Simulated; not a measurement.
Geometry optimisation, RKS PBE0-D4/6-31G*.

Input file:

```yaml
crystal:
  periodic: [false, false, false]
  atoms:
    - { symbol: Li, position_ang: [-0.1968, 3.35255, 2.35776] }
    - { symbol: Al, position_ang: [-0.40521, 1.46957, 0.66562] }
    - { symbol: F, position_ang: [-1.46128, 1.35012, -0.59541] }
    - { symbol: O, position_ang: [0.43557, -0.1977, 0.32208] }
    - { symbol: C, position_ang: [0.17181, -1.18875, -0.71077] }
    - { symbol: H, position_ang: [1.16708, -0.52516, 0.86256] }
    - { symbol: H, position_ang: [1.08329, -1.28404, -1.29809] }
    - { symbol: H, position_ang: [-0.07187, -2.14701, -0.25332] }
    - { symbol: H, position_ang: [-0.64376, -0.85206, -1.349] }
total_charge: 1
basis:
  gaussian: { orbitals: "6-31G*" }
hamiltonian:
  xc: pbe0
  dispersion: d4
relax:
  f_tol: 0.015
  max_steps: 40
```

Launched with:

```bash
$ dft run input.yaml --threads 1 --pin off --max-ram 2048MiB --backend cpu --events-out ev --progress --plain --runs-dir out
```

Where does it end, and by what steps?

The forces met the threshold. Limits of this set-up: the dipole of an ion depends on the origin. After 4 steps the energy has fallen by 0.090 eV; F3 moved furthest, 0.15 Å.

| step | energy less start (eV) | largest force component (eV/Å) | accepted |
| --- | --- | --- | --- |
| 0 | 0.0000 | 0.521 | yes |
| 1 | -0.0777 | 0.370 | yes |
| 2 | -0.0886 | 0.172 | yes |
| 3 | -0.0904 | 0.023 | yes |
| 4 | -0.0904 | 0.012 | yes |

```xyz
9
Properties=species:S:1:pos:R:3
Li -0.104 3.364 2.469
Al -0.490 1.487 0.592
F -1.506 1.254 -0.700
O 0.444 -0.204 0.326
C 0.192 -1.198 -0.717
H 1.168 -0.482 0.908
H 1.092 -1.306 -1.324
H -0.089 -2.139 -0.244
H -0.629 -0.799 -1.308
```

Whether the end is a true minimum wasn't checked by a vibrational analysis.

The run took 45 s on 1 thread of Arm Neoverse N1, with other jobs on the host, peak memory 0.18 GiB.
